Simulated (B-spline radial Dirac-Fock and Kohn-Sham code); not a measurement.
**Ionisation of each subshell: Pu⁸²⁺**

System: Pu⁸²⁺ in the configuration [Ne] 3s2; nuclear rms radius 5.8948 fm (A = 244).

Method: ΔSCF Dirac-Fock with Breit, self-energy and vacuum polarisation, finite nucleus, configuration average. Computed with an atomic code on a B-spline grid. Electron correlation is not included. Energies are counted from the vacuum level.

All terms are in eV, carry their sign (relaxation lowers the binding energy) and add up to the binding energy; ⟨r⟩ is the mean radius of the orbital in the initial state.

| subshell | −ε (Koopmans) | relaxation | Breit | QED | binding energy | ⟨r⟩ (bohr) |
| --- | --- | --- | --- | --- | --- | --- |
| K (1s) | 131075.0 | -31.68 | -498.51 | -277.90 | 130266.9 | 0.013 |
| L1 (2s) | 31203.3 | -4.47 | -60.49 | -48.22 | 31090.1 | 0.054 |
| L2 (2p1/2) | 30461.8 | -7.31 | -102.22 | -4.93 | 30347.3 | 0.044 |
| L3 (2p3/2) | 26074.0 | -4.48 | -50.40 | -7.06 | 26012.1 | 0.054 |
| M1 (3s) | 12685.8 | -0.30 | -15.67 | -13.27 | 12656.5 | 0.132 |

For the deepest level, K (1s), the Breit terms make up -0.383 % of the binding energy, QED -0.213 % and orbital relaxation -0.024 %.

Spin-orbit splittings: 2p 4335.2 eV.

Going to the tabulated ground configuration of the next ion removes an electron from M1 (3s), computed at 12656.5 eV. NIST lists 12660 ± 170 eV as the ionisation energy of this species (theoretical), +3.48 eV from the computed value, within the stated uncertainty.
